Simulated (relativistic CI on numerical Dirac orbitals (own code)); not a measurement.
**Magnetism of Pa4+, 5f, in a crystal field**

Calculated by Dirac-Coulomb-Breit CI, KLI orbitals optimised for each configuration, QED by a radiative potential, valence Slater integrals scaled by 0.8, one configuration in a parametric crystal field (own radial code).

Field parameters in Wybourne normalisation; cubic f-shell fields have B⁴₄ = √(5/14) B⁴₀ and B⁶₄ = −√(7/2) B⁶₀. The field is a parameter set, without covalency.

S is read from ⟨S²⟩ = S(S + 1).

Powder χT (cm³ K mol⁻¹) by Van Vleck's formula, with temperature-independent terms:

| Field | 2 K | 5 K | 10 K | 20 K | 50 K | 100 K | 200 K | 300 K |
| --- | --- | --- | --- | --- | --- | --- | --- | --- |
| D3d, B20 = 8540, B40 = -5320, B43 = 0, B60 = 540, B63 = -1540, B66 = 2620 cm⁻¹ | 0.452 | 0.452 | 0.453 | 0.455 | 0.459 | 0.466 | 0.481 | 0.496 |
| D3d, B20 = 5410, B40 = 1600, B43 = -5060, B60 = 740, B63 = -660, B66 = 410 cm⁻¹ | 0.449 | 0.449 | 0.451 | 0.453 | 0.461 | 0.474 | 0.5 | 0.525 |
| D3h, B20 = 390, B40 = -1540, B60 = -240, B66 = 2120 cm⁻¹ | 0.514 | 0.516 | 0.52 | 0.526 | 0.546 | 0.58 | 0.649 | 0.699 |
| D4h, B20 = 4690, B40 = 6770, B44 = 860, B60 = -90, B64 = -2210 cm⁻¹ | 0.477 | 0.483 | 0.495 | 0.518 | 0.582 | 0.637 | 0.65 | 0.651 |
| D4h, B20 = 8200, B40 = -2790, B44 = 5040, B60 = -900, B64 = 170 cm⁻¹ | 0.493 | 0.493 | 0.494 | 0.495 | 0.499 | 0.506 | 0.52 | 0.533 |
| Oh, B40 = -2710, B60 = 1680 cm⁻¹ | 0.507 | 0.509 | 0.513 | 0.52 | 0.541 | 0.577 | 0.64 | 0.686 |

(1) For Oh, B40 = -2710, B60 = 1680 cm⁻¹: what effective moment follows at 300 K?

Answers

(1) μ_eff = √(8χT) = 2.34 μB. The LS value g√(J(J + 1)) of the free ion's 2F°_5/2 level is 2.54 μB.
